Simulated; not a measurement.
Program: an electronic-structure code.

Input file:

```yaml
crystal:
  periodic: [false, false, false]
  atoms:
    - { symbol: B, position_ang: [0.057923, -0.365535, -0.105807] }
    - { symbol: F, position_ang: [0.001774, -0.675578, 1.211811] }
    - { symbol: H, position_ang: [1.121396, -0.115645, -0.628026] }
    - { symbol: O, position_ang: [-1.074415, -0.41886, -0.86125] }
    - { symbol: H, position_ang: [-1.850843, -0.679921, -0.329403] }
    - { symbol: S, position_ang: [-0.292594, 2.748621, 0.896249] }
    - { symbol: H, position_ang: [-1.535637, 2.375824, 0.486115] }
    - { symbol: H, position_ang: [0.207923, -0.265535, -0.105807] }
basis:
  gaussian: { orbitals: def2-SVP }
hamiltonian:
  xc: revpbe
  dispersion: d4
neb:
  order_check: false
  images: 7
  f_tol: 0.05
  max_iterations: 8
  initial_path: linear
  final_atoms:
    - { symbol: B, position_ang: [-0.22741487, 0.51267454, -0.35336717] }
    - { symbol: F, position_ang: [-0.01204897, -0.0997272, 2.34840135] }
    - { symbol: H, position_ang: [0.84232647, -0.00862283, -0.59117605] }
    - { symbol: O, position_ang: [-1.43667754, -0.06762374, -0.58122251] }
    - { symbol: H, position_ang: [-1.34801178, -0.99203945, -0.87571042] }
    - { symbol: S, position_ang: [-0.17950041, 2.23831045, 0.28080251] }
    - { symbol: H, position_ang: [-1.53311483, 2.38464058, 0.37678359] }
    - { symbol: H, position_ang: [-0.01656105, 0.78738965, 2.0136887] }
```

Command:

```bash
$ dft run input.yaml --threads 1 --pin off --max-ram 2048MiB --backend cpu --events-out ev --progress --plain --runs-dir out
```

Q: What happens when this is run, and what is wrong with the input?

A: The last atom was typed 0.18 Å from the first. The program accepted the input, but its numbers aren't properties of this system. The run ended unconverged.

```
WARN: NEB end point (image 0): max|allowed force component| = 1.390e3 eV/Å (the criterion of neb.relax_end_points is 1.000e-2). That is over neb.f_tol: it is no minimum, so the barrier can be far off. Relax it first
NEB end point (image 8): max|allowed force component| = 2.368e-2 eV/Å (the criterion of neb.relax_end_points is 1.000e-2)
NEB iter   1: max|band force component| = 2.208e2 eV/Å  barrier→ = 0.0000 eV  barrier← = 202.3965 eV  Δτ_max = 0.2000 Å  (581 SCF iters)
NEB iter   2: max|band force component| = 2.573e1 eV/Å  barrier→ = 0.0000 eV  barrier← = 202.3965 eV  Δτ_max = 0.2000 Å  (257 SCF iters)
NEB iter   3: max|band force component| = 2.921e1 eV/Å  barrier→ = 0.0000 eV  barrier← = 202.3965 eV  Δτ_max = 0.1008 Å  (241 SCF iters)
NEB iter   4: max|band force component| = 1.428e1 eV/Å  barrier→ = 0.0000 eV  barrier← = 202.3965 eV  Δτ_max = 0.1994 Å  (232 SCF iters)
NEB iter   5: max|band force component| = 5.649e0 eV/Å  barrier→ = 0.0000 eV  barrier← = 202.3965 eV  Δτ_max = 0.2000 Å  (224 SCF iters)
NEB iter   6: max|band force component| = 2.635e1 eV/Å  barrier→ = 0.0000 eV  barrier← = 202.3965 eV  Δτ_max = 0.1011 Å  (233 SCF iters)
NEB iter   7: max|band force component| = 1.142e1 eV/Å  barrier→ = 0.0000 eV  barrier← = 202.3965 eV  Δτ_max = 0.2000 Å  (222 SCF iters)
NEB iter   8: max|band force component| = 4.862e0 eV/Å  barrier→ = 0.0000 eV  barrier← = 202.3965 eV  Δτ_max = 0.1990 Å  (236 SCF iters)
Error: NEB band did not converge after 8 iterations: max|band force component| = 4.86e0 eV/Å (threshold 5.0e-2); raise `neb.max_iterations` in a new run, which can start from the last band evaluated (`neb.initial_path`, with `crystal.atoms` and `neb.final_atoms` set to its first and last images), …
```

Time and hardware: the revPBE-D4/def2-SVP path search behind this (8 atoms in its input) lasted 88 s of wall time on one thread of Intel Xeon Platinum 8488C (Sapphire Rapids), with a peak memory of 0.16 GiB. The host was shared with other jobs. The program was a development build.
